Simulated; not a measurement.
All-electron atom: the indium ion In40+ in [He] 2s2 2p5 (the NIST ground configuration). All-electron calculation, Dirac Kohn-Sham, PBE, spin-unpolarised, spherical densities, finite nucleus; open shells fill j = l - 1/2 first; Fermi nuclear charge, rms radius 4.6156 fm. Program: a radial shooting solver on a logarithmic mesh with Libxc functionals.

Normalised radial functions P(r) = r R(r) (large component), r in bohr:

r          2p3/2
0.002422  0.0185
0.00323   0.0320
0.004309  0.0550
0.005701  0.0922
0.007604  0.1552
0.01014   0.2573
0.01353   0.4179
0.01804   0.6610
0.02406   1.0093
0.03209   1.4711
0.0428    2.0166
0.05709   2.5506
0.07614   2.9019
0.1007    2.8792
0.1344    2.3849
0.1792    1.5527
0.239     0.7349
0.3188    0.2274
0.4252    0.0398

2p3/2: eigenvalue -6233.8 eV, 0 radial nodes, <r> = 0.110 bohr, 90 % of the charge inside 0.178 bohr.

Cost: the run behind this took 0.03 s of wall time on one thread (processor not recorded).
